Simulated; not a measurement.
Reactions of C2H7InOS, SMILES `C[O][In]([CH3])[SH]`.

Program: an electronic-structure code. Geometries: PBE0-D4/def2-TZVP. ΔE: electronic, gas phase. CCSD(T)/CBS is the MP2 limit (def2-TZVPP, def2-QZVPP) plus CCSD(T) − MP2 in def2-TZVPP, frozen cores. This one scheme is used for every species, atoms too. Functionals use def2-TZVPP. No spin–orbit coupling; open shells (•) take unrestricted orbitals. Spin–orbit coupling would lower the free atoms: a little for C, O, S; strongly for In. Elements past krypton have def2 core potentials. For Br, In, W outer-core shells are correlated without core-valence functions, so the limit isn't a true one: a few kJ/mol of doubt a bond, and 10 to 20 or more in all where bonds break to atoms. Scalar relativity is left out up to krypton. One conformer a species, not always the lowest. Close contacts that the SMILES don't draw, and that count in the energies: S···B 2.35 Å in `CB(C)CS`.

| reaction | CCSD(T)/CBS(def2) (kJ/mol) |
| --- | --- |
| `C[O][In]([CH3])[SH]` → `[CH3]`• + `C[O][In][SH]`• | 283 |
| `C[O][In]([CH3])[SH]` + HBr → `[CH3][In]([SH])[Br]` + CH₃OH | ? |
| `C[O][In]([CH3])[SH]` + `[NH2][W](=[S])(=[S])[Cl]` → `[CH3][In]([SH])[Cl]` + `C[O][W]([NH2])(=[S])=[S]` | ? |
| `C[O][In]([CH3])[SH]` → 2 C• + 7 H• + In• + O• + S• | 4102 |
| `C[O][In]([CH3])[SH]` + H₂O → `C[O][In]([OH])[SH]` + CH₄ | -37 |
| `C[O][In]([CH3])[SH]` + HCl → `C[O][In]([CH3])[Cl]` + H₂S | -36 |
| `C[O][In]([CH3])[SH]` → `[CH3][In][SH]`• + `C[O]`• | ? |
| `C[O][In]([CH3])[SH]` + CH₃OH → `C[O][In]([SH])[O]C` + CH₄ | -34 |
| `C[O][In]([CH3])[SH]` + `CB(C)C` → `C[O][InH][CH3]` + `CB(C)CS` | 142 |
| `C[O][In]([CH3])[SH]` + H₂S → `[CH3][In]([SH])[SH]` + CH₃OH | -65 |

Task: Fill in the missing values. (Estimate.)

Result: Computed: `C[O][In]([CH3])[SH]` + HBr → `[CH3][In]([SH])[Br]` + CH₃OH: -116.3 kJ/mol; `C[O][In]([CH3])[SH]` + `[NH2][W](=[S])(=[S])[Cl]` → `[CH3][In]([SH])[Cl]` + `C[O][W]([NH2])(=[S])=[S]`: -73.8 kJ/mol; `C[O][In]([CH3])[SH]` → `[CH3][In][SH]`• + `C[O]`•: +347.7 kJ/mol.

Largest T1 diagnostic: 0.022, for `[NH2][W](=[S])(=[S])[Cl]`.

Wall-clock times of runs on species here (2 to 14 atoms): PBE0-D4/def2-TZVPP single point (22 runs), 0.2 to 8.6 s each on 2 to 8 threads, plus one NVIDIA H100 GPU for 2 of the runs; PBE0-D4/def2-TZVP vibrational analysis (19 runs), 0.8 s to 5 min each on 2 to 8 threads, plus one NVIDIA H100 GPU for 2 of the runs. They ran on various AMD EPYC, Arm Neoverse and Intel Xeon processors (where recorded). Some hosts and some GPUs were shared, and the program was a development build.
